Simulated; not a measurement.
Several settings on one geometry of methyldiphenylsulfonium 2,4-difluorobenzenesulfonate, `C[S+](c1ccccc1)c1ccccc1.O=S(=O)([O-])c1ccc(F)cc1F` (that of the charge 0 singlet, PBE-D4/def2-SVP). The program on 2 threads of AMD EPYC 7R13 on a shared host and a share (18 GiB) of an NVIDIA H100 80GB HBM3; times are rough.

```xyz
42

C    -1.300   -0.857    0.407
S    -0.692    0.790   -0.047
C    -2.208    1.753    0.283
C    -2.780    1.873    1.561
C    -3.961    2.611    1.711
C    -4.562    3.222    0.596
C    -3.980    3.100   -0.675
C    -2.795    2.364   -0.836
C     0.310    1.335    1.358
C     0.426    2.723    1.544
C     1.236    3.200    2.583
C     1.920    2.299    3.413
C     1.803    0.918    3.197
C     1.001    0.417    2.159
H    -1.878   -0.788    1.346
H    -0.416   -1.538    0.487
H    -1.939   -1.164   -0.441
H    -2.296    1.409    2.434
H    -4.416    2.713    2.708
H    -5.489    3.801    0.722
H    -4.447    3.581   -1.547
H    -2.324    2.265   -1.827
H    -0.115    3.427    0.894
H     1.333    4.285    2.738
H     2.559    2.677    4.226
H     2.357    0.207    3.827
H     0.970   -0.667    1.958
O     1.268   -2.358    0.686
S     2.095   -1.604   -0.337
O     3.515   -1.402    0.035
O     1.377   -0.354   -0.817
C     2.109   -2.681   -1.795
C     3.332   -3.175   -2.272
C     3.385   -4.012   -3.396
C     2.186   -4.343   -4.040
F     2.214   -5.144   -5.121
C     0.947   -3.864   -3.593
C     0.930   -3.031   -2.470
F    -0.263   -2.572   -2.042
H     4.241   -2.878   -1.728
H     4.335   -4.408   -3.781
H     0.016   -4.133   -4.110
```

Totals from different functionals, basis sets or treatments of relativity can't be compared as stabilities.

DK, ANO-RCC and x2c sets are all-electron and run with scalar relativity unless a key says otherwise. The 6-31G sets use Cartesian d functions.

(1) Give the basis size and estimate the energy, ⟨S²⟩, dipole and time of these runs.

| run | method | charge | state | further keys |
| --- | --- | --- | --- | --- |
| 1 | RKS ωPBEh/aug-cc-pVDZ | 0 | singlet | fitting: {mean_field: def2-universal-jkfit}; scf: {lower_state_search: full}; forces asked |
| 2 | RKS B97/cc-pVTZ-DK | 0 | singlet | fitting: {mean_field: def2-universal-jkfit}; point_charges: [{charge: 2.00, position_ang: [7.347, 0.807, -0.075]}]; pseudopotentials: {relativity: scalar}; scf: {omitted_lower_state_checks: [starts]}; forces asked |
| 3 | RKS r2SCANh/6-31++G** | 0 | singlet | fitting: {mean_field: def2-universal-jkfit}; scf: {lower_state_search: off}; forces asked |

Results:

(1) 
| run | functions | energy (Eh) | ⟨S²⟩ | dipole (D) | wall time |
| --- | --- | --- | --- | --- | --- |
| 1 | 750 | -1954.0013 | – | 11.01 | 13 s |
| 2 | 1012 | -1958.0950 | – | 15.36 | 21 s |
| 3 | 598 | -1954.5911 | – | 11.13 | 7 s |
